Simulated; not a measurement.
Bh+, 106 electrons, occupied as [Rn] 5f14 6d4 7s2. Method: scalar-relativistic Kohn-Sham, SCAN, spin-unpolarised, spherical densities, finite nucleus; meta-GGA in the generalised Kohn-Sham scheme; Fermi nuclear charge, rms radius 5.97 fm (estimated from 0.836 A^(1/3) + 0.57 fm); computed with a radial shooting solver on a logarithmic mesh with Libxc functionals.

Normalised radial functions P(r) = r R(r), r in bohr:

```
   r/bohr * 6d (the largest magnitude, 0.773, reaches the edge; | marks zero)
0.0007645                             *
 0.001053                             *
  0.00145                             *
 0.002013                             *
 0.002772                             *
 0.003817                             *
 0.005299                             *
 0.007297                             *
  0.01013                             *
  0.01395                             |*
  0.01921                             |*
  0.02667                             | *
  0.03673                             |  *
  0.05098                             |    *
  0.07021                             |     *
  0.09669                             |   *
   0.1342                            *|
   0.1848                      *      |
   0.2545                      *      |
   0.3534                             |  *
   0.4866                             |           *
   0.6755                             |      *
   0.9303                   *         |
    1.281     *                       |
    1.778  *                          |
    2.449         *                   |
    3.373                  *          |
    4.682                         *   |
    6.448                            *|
    8.951                             *
    12.33                             *
```

6d: eigenvalue -13.348 eV, 3 radial nodes at r = 0.126, 0.324, 0.783 bohr, <r> = 2.03 bohr, 90 % of the charge inside 3.09 bohr.

The run behind this took 0.2 s of wall time on one thread (processor not recorded).
